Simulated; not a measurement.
Q: Name a neutral molecule of Al, C, Si and H with size of the dipole moment (PBE/def2-TZVPP) between 0.60 and 0.90 D and HOMO energy (ωB97M-V/def2-TZVPP) between -7.75 and -7.45 eV (PBE0-D4/def2-TZVP geometry).

A: `C[C@H]1[AlH][Si@@H]1C` (0.70 D, -7.74 eV); `C[SiH]1[CH2][AlH]1` (0.67 D, -7.74 eV). Other molecules can fit too; these were computed, each in one conformer that needn't be the lowest.

Wall-clock time of a run on species here: PBE0-D4/def2-TZVP vibrational analysis, 2.3 min. It ran on 2 threads of AMD EPYC 9B14. Shared host; development build.
